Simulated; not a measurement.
Results at the PBE0-D4/def2-TZVP geometry: HOMO energy (PBE0/def2-TZVPP) -7.86 eV; size of the dipole moment (B3LYP/def2-TZVPP) 1.75 D; HOMO–LUMO gap (B3LYP/def2-TZVPP) 4.59 eV.

Each molecule was computed in one conformer, which needn't be the lowest.

(1) Which molecule gave them?
A. `COC(=O)O`
B. `[Cl][Al]1[CH]=[CH]1`
C. `FB1SC1[SiH3]`
D. `O=CB(F)F`

Results:

(1) D. The others give `COC(=O)O`: -8.56, 0.65, 8.87; `FB1SC1[SiH3]`: -7.55, 1.07, 6.30; `[Cl][Al]1[CH]=[CH]1`: -6.81, 0.23, 5.26.

B3LYP here is the variant with VWN-RPA as its local correlation; programs differ in this.

Wall times of runs on species here: PBE0-D4/def2-TZVP vibrational analysis (3 runs), 29 to 74 s each. They ran on 2 to 4 threads of various AMD EPYC and Arm Neoverse processors. Shared hosts; development build.
